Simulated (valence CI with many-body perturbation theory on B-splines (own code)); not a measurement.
# Which ion has this spectrum?

A relativistic CI+MBPT calculation for an atom or ion with 42 electrons gives these levels (cm⁻¹):

```tsv
J	Parity	E	g
4	even	0	1.20
2	even	47782	1.21
0	even	169972	
3	even	1451268	1.29
4	even	1451951	1.18
1	even	1481061	1.18
5	even	1500549	1.13
6	even	1503155	1.09
2	even	1542850	1.01
3	even	1553329	1.07
0	even	1596519	
1	even	1637039	1.30
4	even	1639109	1.05
3	even	1643719	1.05
```

The energies are calculated, and their last digits are not significant.

(1) Which is it?
A. Ts75+
B. Lv74+
C. Mc73+
D. Fl72+

## Answers

(1) B. Lv74+, ground level (4d3/2^4 4d5/2^2) J=4.

Time and hardware: the run behind this took 13 min on one thread of Intel Xeon at 2.3 GHz. The host was shared with other jobs, which can slow a run.
